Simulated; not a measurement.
`FC(F)(F)[SiH2]Cl` + `O[SiH2][O][GeH3]` → `O[SiH2]O[SiH2]Cl` + `F[C](F)(F)[GeH3]`  (redistribution)

Program: an electronic-structure code. Geometries: PBE0-D4/def2-TZVP. ΔE: electronic, gas phase. CCSD(T)/CBS adds triple-zeta CCSD(T) − MP2 to the extrapolated MP2 energy (def2 sets, frozen cores). For Ge outer-core shells are correlated without core-valence functions, which leaves a few kJ/mol of doubt a bond. Scalar relativity is left out up to krypton. Each species was taken in one conformer, which may not be the lowest.

```
          level  ΔE (kcal/mol)
CCSD/def2-TZVPP          -19.4
  MP2/CBS(def2)          -20.1
```

Task: What does CCSD(T)/CBS give? (Estimate.)

Result: Computed: -19.8 kcal/mol. The listed levels differ from it by 0.4, -0.3 kcal/mol.

Task: What do rigid-rotor, harmonic-oscillator terms from PBE0-D4/def2-TZVP frequencies (298.15 K, 1 bar) make of the CCSD(T)/CBS value? (An estimate is asked.)

Result: The calculation gave: ΔZPE = +0.3 kcal/mol, ΔH = -19.6 kcal/mol, ΔS = -9 J/(mol·K), ΔG = -18.9 kcal/mol. Modes under 50 cm⁻¹ make the entropy rough.

Largest T1 diagnostic among the species: 0.012.

Leaving LDA and LC-ωPBE aside and taking each functional with its dispersion term where it has one, the values, not all of them listed here, spread over 2.2 kcal/mol, from BHLYP-D4 to revPBE-D4. LDA lies −1.8 kcal/mol from PBE without D4. At CCSD(T), def2-SVP lies +3.1 kcal/mol from the extrapolated value and def2-TZVPP +0.6 kcal/mol.

CCSD(T)/CBS has its own doubt, a few kJ/mol and more with outer-core shells, so smaller differences from it don't rank the levels.

Wall-clock times of runs on species here (8 to 10 atoms): revPBE-D4/def2-TZVPP single point (4 runs), 1.3 to 3 s each; BHLYP-D4/def2-TZVPP single point (4 runs), 2.2 to 4.9 s each; CCSD(T)/def2-SVP single point (4 runs), 3.7 to 9 s each; CCSD(T)/def2-TZVPP single point (4 runs), 75 s to 4.9 min each. They ran on 4 threads of various Arm Neoverse and Intel Xeon processors (where recorded). Some hosts were shared, and the program was a development build.
